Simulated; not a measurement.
Reaction (ligand exchange at the Si–N bond): `CN([SiH2]F)[SiH2]F` + H–F → `F[SiH2]F` + `CN[SiH2]F`

Gas-phase electronic energies from the program, PBE0-D4/def2-TZVP geometries. CCSD(T)/CBS adds triple-zeta CCSD(T) − MP2 to the extrapolated MP2 energy (def2 sets, frozen cores). This one scheme is used for every species. Functionals use def2-TZVPP. Each species was taken in one conformer, which may not be the lowest.

`CN([SiH2]F)[SiH2]F`:

```xyz
13

C    -0.023    0.879   -1.232
N     0.020   -0.034   -0.082
Si    1.484   -0.121    0.804
F     1.759    1.220    1.633
Si   -1.437   -0.817    0.363
F    -2.495    0.205    0.992
H    -0.743    0.525   -1.975
H     0.955    0.928   -1.719
H    -0.308    1.892   -0.937
H     1.393   -1.238    1.767
H     2.616   -0.240   -0.143
H    -2.085   -1.358   -0.854
H    -1.135   -1.841    1.383
```

H–F:

Cartesian coordinates in Å:
```
F 0.246 -0.089 0.379
H -0.246 0.089 -0.379
```

`F[SiH2]F`:

Z-matrix (Å, degrees):
```
Si
F 1 1.586
F 1 1.586 2 108.0
H 1 1.474 2 108.5 3 117.4
H 1 1.474 2 108.5 3 -117.4
```

`CN[SiH2]F`:

Z-matrix (Å, degrees):
```
C
N 1 1.449
H 1 1.096 2 112.9
H 1 1.094 2 111.2 3 122.0
H 1 1.092 2 109.4 3 -119.7
Si 2 1.693 1 125.5 3 98.3
H 2 1.007 1 113.9 3 -65.7
F 6 1.606 2 114.8 1 -76.1
H 6 1.481 2 108.5 1 41.1
H 6 1.480 2 108.0 1 165.7
```

```tsv
level	ΔE (kJ/mol)
B2PLYP	-88.2
PBE0	-82.3
```

Problem. What does CCSD(T)/CBS give? (Estimate.)

Solution. The calculation gave: -75.5 kJ/mol. The listed levels differ from it by -12.7, -6.8 kJ/mol.

Largest T1 diagnostic among the species: 0.012.

The D4 term adds +14.4 kJ/mol with B3LYP and +8.1 kJ/mol with PBE0; it sums over pairs of atoms, weighted by their polarisabilities, and B3LYP, whose exchange is more repulsive, gets the larger term. In def2-TZVPP, CCSD(T) changes the Hartree–Fock value by +27.3 kJ/mol (the triples alone add +4.1 kJ/mol) and MP2 changes it by +29.4 kJ/mol.

B3LYP here is the variant with VWN-RPA as its local correlation; programs differ in this.

CCSD(T)/CBS has its own doubt, a few kJ/mol and more with outer-core shells, so smaller differences from it don't rank the levels.

Wall times of runs on species here (2 to 13 atoms): PBE0-D4/def2-TZVPP single point (4 runs), 0.15 to 11 s each on 2 to 4 threads, plus one NVIDIA H100 GPU for one of the runs; PBE0-D4/def2-TZVP vibrational analysis (3 runs), 1.2 s to 3.2 min each on 2 to 4 threads; CCSD(T)/def2-TZVPP single point (4 runs), 0.25 to 17 s each on 2 to 4 threads, plus one NVIDIA H100 GPU for 2 of the runs; PBE0-D4/def2-TZVP relaxation (4 runs), 0.76 s to 2.1 min each on 2 to 4 threads, plus one NVIDIA H100 GPU for one of the runs. They ran on AMD EPYC 7R13 or Arm Neoverse V2 (where recorded). Some hosts and some GPUs were shared, and the program was a development build.
